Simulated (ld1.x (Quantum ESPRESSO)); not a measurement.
## astatine (At): one change to a TM potential, before and after

astatine (At), norm-conserving Troullier–Martins (Kleinman–Bylander form), made with ld1.x (Quantum ESPRESSO) 7.5 (PBE, non-relativistic). Core [Xe] 4f14 5d10, reference 6s2 6p5. Waves: 6p (bound): rc 2.45 bohr; 6d channel at 0.05 Ry: rc 2.20 bohr; 6s (bound): rc 1.70 bohr. Local part: the s channel. Core correction: a·sin(br)/r model core, default radius (core density twice the valence density).

All-electron outer shells of the reference configuration (PBE, non-relativistic, ld1.x):

| shell | level (eV) | outermost node (bohr) | outermost maximum (bohr) |
| --- | --- | --- | --- |
| 5p | -109.59 | 0.48 | 0.86 |
| 5d | -44.65 | 0.49 | 0.96 |
| 6s | -15.01 | 1.04 | 1.93 |
| 6p | -6.80 | 1.12 | 2.24 |

Change: wave 6s (bound): rc 1.70 bohr becomes 6s (bound): rc 2.14 bohr.

Cutoffs: the cutoffs (Ry, on a coarse ladder) from which the occupation-weighted sum of valence levels, in a spherical-Bessel basis at the reference potential, stays within 10 and 1 mRy of its value at 400 Ry; they do not see the model core or the augmentation charge, which bear on the density cutoff. Errors are all-electron minus pseudo energies relative to the spin-unpolarised reference configuration.

Q: How do hardness, ghosts and transferability respond?

A: The potential gets softer (40 Ry and 80 Ry → 25 Ry and 40 Ry); both files keep a bound ghost (d); of the 7 tests that both files solve, the error grows in 0 and shrinks in 2 by more than 15 % and 0.3 meV (median size 7.3 → 5.9 meV). A larger radius leaves more room for a smooth pseudo-wave, so fewer plane waves are needed.

```csv
quantity,base,changed
"cutoff, loose",40 Ry,25 Ry
"cutoff, tight",80 Ry,40 Ry
loose cutoff by channel (10 mRy a level),"p 10 Ry, s 25 Ry","p 10 Ry, s 18 Ry"
bound ghosts,d,d
"error for 6s2 6p4, meV [ΔE 10.55 eV]",-0.4,-0.3
"error for 6s2 6p3, meV [ΔE 29.14 eV]",-7.3,-7.7
"error for 6s2 6p2, meV [ΔE 56.42 eV]",-35,-39
"error for 6s1 6p6, meV [ΔE 8.28 eV]",-8.5,-5.9
"error for 6s2 6p5.3, meV [ΔE -1.72 eV]",+0.1,+0.1
"error for 6s1 6p5, meV [ΔE 19.29 eV]",-11,-8.4
"error for 6s2 6p4.5, meV [ΔE 4.32 eV]",+0.1,+0.1
s: phases at 2.65 bohr within 0.05 rad from the reference energy up to (Ry; the scan ends near 5),1.6,2.2
p: phases at 2.65 bohr within 0.05 rad from the reference energy up to (Ry; the scan ends near 5),3.5,3.3
d: phases at 2.65 bohr within 0.05 rad from the reference energy up to (Ry; the scan ends near 5),0.8,0.8
```

 A true bound ghost makes a file unfit for plane-wave use even where its test errors are small: the radial tests pick states by their node count and pass the ghost by.

Of two timed runs behind this, the shorter took 1.1 s of wall time and the longer 1.8 s, on one thread (processor not recorded).
